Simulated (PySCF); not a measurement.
palladium atom (Pd), singlet (core potentials on Pd).

Here is a job for PySCF.
```python
from pyscf import gto, scf, mcscf
import numpy

mol = gto.Mole()
mol.atom = '''
    Pd    0.00000000    0.00000000    0.00000000
'''
mol.basis = 'def2-svp'
mol.ecp = {'Pd': 'def2-svp'}
mol.verbose = 4
mol.build()

mf = scf.RHF(mol)
mf.kernel()
mc = mcscf.CASSCF(mf, 5, 4)
mc.kernel()
occ = numpy.linalg.eigvalsh(mc.fcisolver.make_rdm1(mc.ci, mc.ncas, mc.nelecas))[::-1]
ss = mc.fcisolver.spin_square(mc.ci, mc.ncas, mc.nelecas)[0]
print('natural occupations', occ.round(4), ' <S^2>', round(ss, 4))
```

Q: Give the SCF-reference HOMO-LUMO gap at the level CASSCF(4,5)/def2-SVP run with PySCF.

A: 9.54 eV

Q: Predict the natural occupations of the active orbitals from CASSCF(4,5)/def2-SVP.

A: 2.00, 2.00, 0.00, 0.00, 0.00

Q: What is the computed number of basis functions (CASSCF(4,5)/def2-SVP)?

A: 31

Q: What total energy does CASSCF(4,5)/def2-SVP give?

A: -127.023954 Ha. The active space starts from only two of the five degenerate 4d orbitals, so it treats the filled shell unevenly and breaks the atom's spherical symmetry.

Q: What is the computed SCF-reference HOMO energy (CASSCF(4,5)/def2-SVP)?

A: -8.75 eV
